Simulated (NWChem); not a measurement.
|  | SMILES | formula | geometry optimised at |
|---|---|---|---|
| A | [OH][Pb][F] | PbHOF, singlet | PBE0/def2-SVP |
| B | C1C[SiH2]O1 | C2H6OSi | PBE-D3(BJ)/def2-SVP |
| C | [O]=[Mo](=[O])([SH])[SH] | MoH2S2O2 | PBE0/def2-SVP |
| D | [SiH3]B(Cl)Cl | BSiH3Cl2 | PBE0/def2-SVP |

Q: Rank by dipole moment, lowest first, as NWChem gives it at r2SCAN/def2-SVP; def2 core potentials past Kr. Flexible species stand in one conformer each, which need not be the lowest.

A: D (0.22 D), B (1.87 D), C (2.28 D), A (2.63 D)
